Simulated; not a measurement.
Q: Charge is removed step by step from the 7p3/2 level of neutral oganesson, starting from [Rn] 5f14 6d10 7s2 7p(1/2: 2, 3/2: 4). Calculated with a radial shooting solver on a logarithmic mesh with Libxc functionals: Dirac Kohn-Sham, PBE, spin-unpolarised, spherical densities, finite nucleus; Fermi nuclear charge, rms radius 6.14 fm (estimated from 0.836 A^(1/3) + 0.57 fm). At the starting occupation the eigenvalue is -5.494 eV. Estimate the energy to remove one whole electron from this level, the eigenvalue at the end, and how far E(n) bends from a straight line.

A: Delta-SCF 8.924 eV; final eigenvalue -12.500 eV; the deviation from the straight line is -0.877 eV at 0.5 electron removed, the largest on the grid computed. Slater's transition state (half an electron removed) gives 8.887 eV. Integrating minus the eigenvalue over the occupation (Janak's theorem) gives 8.924 eV. The mean slope of the eigenvalue, de/dn, is 7.01 eV per electron.

Run times: 9 timed runs behind this took 0.16 to 0.17 s of wall time each (median 0.16 s), on one thread (processor not recorded).
